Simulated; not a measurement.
Consider the formal exchange of groups at the Al–C bond: `[AlH2][CH2][AlH2]` + `CCCO` → `C[CH]([AlH2])CO` + `[CH3][AlH2]`.

Calculated with an electronic-structure code (gas phase, PBE0-D4/def2-TZVP geometries, no zero-point term in ΔE). CCSD(T)/CBS adds triple-zeta CCSD(T) − MP2 to the extrapolated MP2 energy (def2 sets, frozen cores). This one scheme is used for every species. Functionals use def2-TZVPP. One conformer a species, not always the lowest.

`[AlH2][CH2][AlH2]`:

```xyz
9

Al    0.531    0.655    1.462
C    -0.665    0.244   -0.005
Al    0.000   -0.850   -1.458
H     0.616   -0.317    2.715
H     1.451    1.948    1.400
H    -1.529   -0.280    0.422
H    -0.979    1.201   -0.441
H    -0.134   -2.431   -1.389
H     0.709   -0.170   -2.706
```

`CCCO`:

Z-matrix (Å, degrees):
```
C
C 1 1.519
H 1 1.094 2 111.3
H 1 1.092 2 111.4 3 120.2
H 1 1.093 2 111.1 3 -119.8
C 2 1.516 1 112.3 3 59.4
H 2 1.097 1 109.7 3 -61.9
H 2 1.094 1 110.5 3 -179.1
O 6 1.412 2 113.3 1 177.5
H 6 1.101 2 109.8 1 -57.8
H 6 1.094 2 109.9 1 59.5
H 9 0.961 6 108.2 2 59.3
```

`C[CH]([AlH2])CO`:

Cartesian coordinates in Å:
```
C -0.795 -1.287 -0.134
C 0.294 -0.249 0.149
Al 1.637 -0.140 -1.284
C -0.280 1.096 0.533
O -1.047 0.957 1.720
H -1.426 -0.983 -0.976
H -0.370 -2.263 -0.384
H -1.451 -1.418 0.730
H 0.877 -0.600 1.019
H 2.298 1.251 -1.691
H 2.094 -1.474 -2.017
H -0.913 1.477 -0.283
H 0.527 1.826 0.687
H -1.445 1.805 1.930
```

`[CH3][AlH2]`:

```xyz
7

C    -0.569    0.640    0.261
Al    0.685   -0.734   -0.327
H    -1.168    1.041   -0.561
H    -1.273    0.209    0.983
H    -0.072    1.472    0.767
H     0.362   -1.636   -1.596
H     2.035   -0.993    0.473
```

```tsv
level	ΔE (kJ/mol)
PBE0-D4	47.3
HF/def2-QZVPP	54.4
```

Task: What does CCSD(T)/CBS give? (Estimate.)

Result: Computed: +47.8 kJ/mol. The listed levels differ from it by -0.5, 6.6 kJ/mol.

Largest T1 diagnostic among the species: 0.010.

In def2-TZVPP, CCSD(T) changes the Hartree–Fock value by −5.6 kJ/mol (the triples alone add −0.5 kJ/mol) and MP2 changes it by −6.5 kJ/mol. The D4 term adds −4.0 kJ/mol with B3LYP and −2.2 kJ/mol with PBE0; it sums over pairs of atoms, weighted by their polarisabilities, and B3LYP, whose exchange is more repulsive, gets the larger term.

B3LYP here is the variant with VWN-RPA as its local correlation; programs differ in this.

CCSD(T)/CBS has its own doubt, a few kJ/mol and more with outer-core shells, so smaller differences from it don't rank the levels.

Wall times of runs on species here (7 to 14 atoms): PBE0-D4/def2-TZVPP single point (4 runs), 1.2 to 2.9 s each on 2 to 4 threads; PBE0-D4/def2-TZVP relaxation (4 runs), 4.3 to 35 s each on 2 to 4 threads; MP2/def2-QZVPP single point (3 runs), 13 to 27 s each on 2 to 4 threads; CCSD(T)/def2-TZVPP single point (4 runs), 6 s to 3.5 min each on 2 to 4 threads; PBE0-D4/def2-TZVP vibrational analysis (3 runs), 36 s to 2.4 min each on 2 threads; CCSD(T)/def2-QZVPP single point, 6.2 min on 2 threads. The processor was Arm Neoverse V2 (where recorded). Some hosts were shared, and the program was a development build.
